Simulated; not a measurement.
Task: Coulomb parameter of the 4f shell of the dysprosium ion Dy+ in the model configuration [Xe] 4f8 6s1 6p2, as a second difference U = [E(n + 0.25) + E(n - 0.25) - 2 E(n)] / (0.25)^2 with all orbitals relaxed. "Bare": the charge of the atom changes with n. "Screened": the 6p shell takes up the change at fixed total charge, which measures U(4f,4f) + U(6p,6p) - 2 U(4f,6p). Calculated with a radial shooting solver on a logarithmic mesh with Libxc functionals: Dirac Kohn-Sham, PBE, spin-unpolarised, spherical densities, finite nucleus; open shells are shared between the two j in proportion to 2j + 1; Fermi nuclear charge, rms radius 5.2218 fm. Estimate both.

Result: U(bare) = 18.155 eV, U(screened by 6p) = 10.289 eV, against the Slater integral F0(4f,4f) = 32.689 eV with frozen orbitals.

Run times: 5 timed runs behind this needed 0.12 to 0.13 s of wall time each (median 0.12 s), on one thread (processor not recorded).
